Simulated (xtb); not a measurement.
xtb input:

```bash
xtb mol.xyz --gfn 2 --sp --chrg 0 --uhf 2
```
mol.xyz:
```
3

Hg    -0.45273570     0.36504735    -0.34978052
Cl     2.01499099    -0.60960969    -0.14605582
Cl     0.11552998    -1.10826018     1.79208180
```

Problem. Which total energy does the run end on?

Solution. -9.86660 Eh (GFN2-xTB).
